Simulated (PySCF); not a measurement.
MgO (SMILES [O]=[Mg]), singlet, geometry from GFN2-xTB (such geometries of metal compounds can be far from the true shape).

Here is a job for PySCF.
```python
from pyscf import gto, scf, dft

mol = gto.M(
    atom='''
Mg   -0.00000000   -0.00000000   -0.65696814
O     0.00000000    0.00000000    0.98545221
''',
    basis='6-31g',
    verbose=4,
)

mf = dft.RKS(mol)
mf.xc = 'tpss'
mf.kernel()
```

### Question
What is the computed Mulliken (on the basis functions themselves) charges in atom order (TPSS/6-31G (PySCF))?

### Answer
Mg1 0.73, O2 -0.73

### Question
Predict the HOMO energy from TPSS/6-31G.

### Answer
-5.02 eV

### Question
What is the computed nuclear repulsion energy (TPSS/6-31G)?

### Answer
30.9306 Eh

### Question
What is the computed HOMO-LUMO gap (TPSS/6-31G)?

### Answer
0.93 eV
